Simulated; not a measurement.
Reactions of C2H8Si (`C[SiH2]C`).

Isolated molecules relaxed with PBE0-D4/def2-TZVP; ΔE leaves out vibrations. CCSD(T)/CBS is the MP2 limit (def2-TZVPP, def2-QZVPP) plus CCSD(T) − MP2 in def2-TZVPP, frozen cores. This one scheme is used for every species, atoms too. Open shells (•) are unrestricted, without spin–orbit coupling. Spin–orbit coupling would lower the free atoms: a little for Cl, F. Elements past krypton have def2 core potentials. For Ge, I outer-core shells are correlated without core-valence functions, so the limit isn't a true one: a few kJ/mol of doubt a bond, and 10 to 20 or more in all where bonds break to atoms. Scalar relativity is left out up to krypton. One conformer a species, not always the lowest.

(1) Order these by ΔE at CCSD(T)/CBS, lowest first. (An estimate is asked.)
A. `C[SiH2]C` + Cl• → `C[SiH]C`• + HCl
B. `C[SiH2]C` + `OB(Cl)C=S` → `C[SiH2]B(O)Cl` + `CC=S`
C. `C[SiH2]C` + `CN[SiH3]` → `C[SiH2]N(C)[SiH3]` + CH₄
D. `C[SiH2]C` + F• → `C[SiH]C`• + H–F
E. `C[SiH2]C` + `OCC1=CB1` → `C[SiH](C)CO` + `B1C=C1`
F. `C[SiH2]C` + `[I][GeH2][I]` → `C[SiH](C)I` + `[GeH3][I]`
G. `C[SiH2]C` + `CNP` → `C[SiH](C)NP` + CH₄

Largest T1 diagnostic: 0.016, for `CC=S`.

Answers

(1) D (-1.89 eV), G (-1.58 eV), C (-0.69 eV), A (-0.38 eV), F (-0.18 eV), E (+0.06 eV), B (+0.62 eV).

Wall times of runs on species here: PBE0-D4/def2-TZVP vibrational analysis (15 runs), 1.2 s to 2.9 min each. They ran on 2 to 4 threads of various AMD EPYC, Arm Neoverse and Intel Xeon processors (where recorded), plus one NVIDIA H100 GPU for one of the runs. Some shared hosts and GPUs; development build.
